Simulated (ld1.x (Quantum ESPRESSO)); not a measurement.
What the settings do to the PAW potential of protactinium (Pa)

Base potential:

Pa, PAW, made with ld1.x (Quantum ESPRESSO) 7.5 (PBE, scalar-relativistic). Core [Xe] 4f14 5d10, reference 5f2 6s2 6p6 6d1 7s2 7p0. Waves: 6s (bound): rcut 1.90, rcutus 2.45 bohr; 7s (bound): rcut 1.90, rcutus 2.45 bohr; 6p (bound): rcut 3.25, rcutus 3.90 bohr; 7p (bound, empty): rcut 3.25, rcutus 3.90 bohr; 6d (bound): rcut 2.15, rcutus 2.75 bohr; 6d channel at 0.75 Ry: rcut 2.15, rcutus 2.75 bohr; 5f (bound): rcut 1.10, rcutus 1.25 bohr; 5f channel at 1.45 Ry: rcut 1.10, rcutus 1.25 bohr. Local part: all-electron potential smoothed inside 1.05 bohr (lloc = -1). Core correction: Bessel-smoothed model core inside 0.85 bohr. Augmentation charge: GAUSS, radius 0.80 bohr.

All-electron outer shells of the reference configuration (PBE, scalar-relativistic, ld1.x):

```json
{"shell": "5p", "level (eV)": "-196.92", "outermost node (bohr)": "0.41", "outermost maximum (bohr)": "0.71"}
{"shell": "5d", "level (eV)": "-93.11", "outermost node (bohr)": "0.43", "outermost maximum (bohr)": "0.82"}
{"shell": "6s", "level (eV)": "-45.67", "outermost node (bohr)": "0.80", "outermost maximum (bohr)": "1.39"}
{"shell": "6p", "level (eV)": "-22.40", "outermost node (bohr)": "0.91", "outermost maximum (bohr)": "1.65"}
{"shell": "7s", "level (eV)": "-4.16", "outermost node (bohr)": "1.79", "outermost maximum (bohr)": "3.54"}
{"shell": "6d", "level (eV)": "-2.37", "outermost node (bohr)": "1.10", "outermost maximum (bohr)": "2.46"}
{"shell": "5f", "level (eV)": "-2.35", "outermost node (bohr)": "0.45", "outermost maximum (bohr)": "1.11"}
{"shell": "7p", "level (eV)": "-1.16", "outermost node (bohr)": "2.27", "outermost maximum (bohr)": "5.02"}
```

Cutoffs, loose and tight: the cutoffs (Ry, on a coarse ladder) from which the occupation-weighted sum of valence levels, in a spherical-Bessel basis at the reference potential, stays within 10 and 1 mRy of its value at 400 Ry. They do not see the model core or the augmentation charge, which bear on the density cutoff. Test errors are all-electron minus pseudo excitation energies from the reference, over the configurations 5f2 6s2 6p6 6d1 7s1 7p0; 5f2 6s2 6p6 6d1 7s0 7p0; 5f2 6s2 6p6 6d0 7s0 7p0; 5f2 6s2 6p6 6d1 7s1.5 7p0; 5f1 6s2 6p6 6d1 7s2 7p0; 5f1 6s2 6p6 6d0 7s0 7p0; 5f2 6s2 6p6 6d1 7s1 7p1. A dash means not determined; rows that change the core or the reference have their own tests.

A true bound ghost makes a file unfit for plane-wave use even where its test errors are small: the radial tests pick states by their node count and pass the ghost by.

Cutoffs are not given where the Bessel-basis levels miss the radial ones by over 6 mRy, ghosts where they miss by over 20 mRy; a channel whose overlap is not positive is not tested.

A file whose overlap is not positive is unfit for use, and its test errors describe a broken file.

| change | outcome | cutoff, loose | cutoff, tight | bound ghosts | largest test error (meV) |
| --- | --- | --- | --- | --- | --- |
| base | generated, overlap not positive | – | – | d, s (p not tested, overlap not positive) | test run stopped at test 1 of 7 (negative rho) |
| waves 5f (bound): rcut 1.10, rcutus 1.72 bohr; 5f channel at 1.45 Ry: rcut 1.10, rcutus 1.72 bohr | generated, overlap not positive | – | – | d, s (p not tested, overlap not positive) | test run stopped at test 1 of 7 (negative rho) |
| core correction Bessel-smoothed model core inside 0.78 bohr | generated, overlap not positive | – | – | d, s (p not tested, overlap not positive) | test run stopped at test 1 of 7 (negative rho) |
| reference 5f2 6s2 6p6 6d2 7s1 7p0 | generated, overlap not positive | – | – | d, s (p not tested, overlap not positive) | test run stopped at test 1 of 7 (negative rho) |
| all radii but the core radius scaled by about 0.96 (s 2.36, p 3.76, d 2.64, f 1.20 bohr, rcut 1.82/3.12/2.08/1.06); local potential all-electron potential smoothed inside 1.02 bohr (lloc = -1); augmentation GAUSS, radius 0.78 bohr | generated, overlap not positive | – | – | d (s, p not tested, overlap not positive) | test run stopped at test 1 of 7 (negative rho) |
| waves 6s (bound): rcut 1.90, rcutus 2.68 bohr; 7s (bound): rcut 1.90, rcutus 2.68 bohr | generated, overlap not positive | – | – | d (s, p not tested, overlap not positive) | test run stopped at test 1 of 7 (negative rho) |
| waves 6d (bound): rcut 2.15, rcutus 3.90 bohr; 6d channel at 0.75 Ry: rcut 2.15, rcutus 3.90 bohr | generated, overlap not positive | – | – | s (p, d not tested, overlap not positive) | test run stopped at test 1 of 7 (negative rho) |

(1) What comes out with this change to the base: fully relativistic?

(2) What comes out with this change to the base: waves 6p (bound): rcut 3.25, rcutus 4.86 bohr; 7p (bound): rcut 3.25, rcutus 4.86 bohr?

Answers

(1) outcome: generated; bound ghosts: not determined; largest test error (meV): test run stopped at test 1 of 7 (negative rho).

(2) outcome: generated; cutoff, loose: 80 Ry; cutoff, tight: 140 Ry; bound ghosts: p, d, s; largest test error (meV): test run stopped at test 1 of 7 (negative rho).

Time and hardware: 9 timed runs behind this took 1.5 to 2.7 s of wall time each (median 1.6 s), on one thread (processor not recorded).
